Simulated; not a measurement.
A set of 12 reactions (ligand exchange), with CCSD(T)/CBS values in kJ/mol:

```tsv
reaction	ΔE
`C[SiH2]O[SiH2]F` + `C=C(O)F` → `C=C(F)O[SiH2]C` + `O[SiH2]F`	17.5
`[OH][SnH2][Br]` + H₂Se → `[OH][SnH2][SeH]` + HBr	25.7
`CB[S][GeH3]` + `OC[TeH]` → `OC[Te][GeH3]` + `CBS`	-23.6
`[GeH3][Te][GeH3]` + `[GeH3][SeH]` → `[GeH3][Se][GeH3]` + `[GeH3][TeH]`	8.0
`[NH2][GeH2][Si](N)(F)F` + NH₃ → `[NH2][GeH2][NH2]` + `N[SiH](F)F`	-13.2
`[F][Zn][GeH]1[CH2][SiH2]1` + `OB(O)O` → `OB(O)[O][Zn][F]` + `[CH2]1[SiH2][GeH2]1`	50.5
`B[CH2][AlH][CH3]` + HI → `[CH3][AlH][I]` + `BC`	-127.1
`[OH][GeH2][OH]` + CH₃SH → `C[S][GeH2][OH]` + H₂O	-16.5
`BrC[SiH2]Br` + `C#CO` → `C#CO[SiH2]Br` + `CBr`	-89.4
`O[SiH](O)[O][GeH3]` + `[CH3][Al]([OH])[F]` → `[CH3][Al]([F])[O][GeH3]` + `O[SiH](O)O`	2.3
`O[SiH](O)[O][GeH3]` + `CCN[SiH2]Cl` → `CC[N]([GeH3])[SiH2]Cl` + `O[SiH](O)O`	25.0
`C[SiH](S)C#N` + HCl → `C[SiH](S)Cl` + `C#N`	-60.6
```

Gas-phase electronic energies from the program, PBE0-D4/def2-TZVP geometries. CCSD(T)/CBS adds triple-zeta CCSD(T) − MP2 to the extrapolated MP2 energy (def2 sets, frozen cores). This one scheme is used for every species. DFT in def2-TZVPP. B3LYP here is the variant with VWN-RPA as its local correlation; programs differ in this. Elements past krypton have def2 core potentials. For Br, Ge, I, Se, Sn, Te outer-core shells are correlated without core-valence functions, which leaves a few kJ/mol of doubt a bond. Scalar relativity is left out up to krypton. One conformer a species, not always the lowest.

Question: Give the mean, mean absolute and largest difference (level minus CCSD(T)/CBS, kJ/mol) for: PBE-D4, r2SCAN-D4, PBE0-D4, ωB97M-V, B2PLYP, PBE, r2SCAN, B3LYP, CCSD(T)/def2-TZVPP, HF/def2-QZVPP, SCS-MP2/def2-QZVPP, HF/CBS(def2), MP2/CBS(def2), CCSD/CBS(def2). (Estimate.)

Answer: Computed: 
| level | mean | mean absolute | largest |
| --- | --- | --- | --- |
| PBE-D4 | 4.1 | 5.8 | 19.0 |
| r2SCAN-D4 | 1.9 | 2.4 | 6.9 |
| PBE0-D4 | 2.8 | 3.7 | 12.7 |
| ωB97M-V | 1.9 | 2.5 | 5.2 |
| B2PLYP | 1.1 | 3.4 | 10.5 |
| PBE | 4.5 | 5.3 | 15.0 |
| r2SCAN | 1.9 | 2.6 | 8.6 |
| B3LYP | 3.0 | 4.6 | 16.8 |
| CCSD(T)/def2-TZVPP | 0.4 | 3.3 | -6.9 |
| HF/def2-QZVPP | -1.1 | 13.8 | 28.9 |
| SCS-MP2/def2-QZVPP | -1.2 | 3.6 | -10.5 |
| HF/CBS(def2) | -1.1 | 13.9 | 29.1 |
| MP2/CBS(def2) | -1.8 | 3.2 | -7.2 |
| CCSD/CBS(def2) | 0.0 | 1.6 | -3.7 |

The largest T1 diagnostic in the set is 0.016, for `OB(O)[O][Zn][F]` (customary mark 0.02).

CCSD(T)/CBS is a level of theory with its own doubt, and the functionals carry their triple-zeta basis error, so these figures describe this set and don't rank the functionals.

Wall-clock times of runs on species here (2 to 16 atoms): PBE-D4/def2-TZVPP single point (46 runs), 0.25 to 4.6 s each on 2 to 4 threads, plus one NVIDIA H100 GPU for 4 of the runs; B97M-V/def2-TZVPP single point (36 runs), 0.55 to 17 s each on 2 to 4 threads, plus one NVIDIA H100 GPU for 2 of the runs; MP2/def2-QZVPP single point (32 runs), 3.7 to 42 s each on 2 to 4 threads, plus one NVIDIA H100 GPU for 4 of the runs; PBE0-D4/def2-TZVP vibrational analysis (36 runs), 0.8 s to 4.7 min each on 2 to 4 threads, plus one NVIDIA H100 GPU for 2 of the runs. They ran on various AMD EPYC, Arm Neoverse and Intel Xeon processors (where recorded). Some hosts and some GPUs were shared, so the times are rough. The program was a development build.
